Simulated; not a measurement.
input.yaml

```yaml
crystal:
  periodic: [false, false, false]
  atoms:
    - { symbol: Al, position_ang: [-0.000443, 0.563112, -0.59158] }
    - { symbol: F, position_ang: [0.067093, 0.606168, 2.297408] }
    - { symbol: F, position_ang: [1.420797, -0.315702, -0.470988] }
    - { symbol: F, position_ang: [-1.429324, -0.29064, -0.401634] }
    - { symbol: F, position_ang: [-0.058123, -0.562938, 2.796794] }
magnetization:
  spin_polarized: true
  initial_magnetization: 1
basis:
  gaussian: { orbitals: cc-pVDZ }
hamiltonian:
  xc: hf
relax:
  f_tol: 0.03
  max_steps: 50
```

Run as:

```bash
$ dft run input.yaml --threads 1 --pin off --max-ram 2048MiB --backend cpu --events-out ev --progress --plain --runs-dir out
```

Hardware: 1 thread of Arm Neoverse V2 (shared host).

Q: Roughly how long does this run take, and how much memory?

A: 88 s, with a peak of 0.18 GiB, for 26 ionic steps.
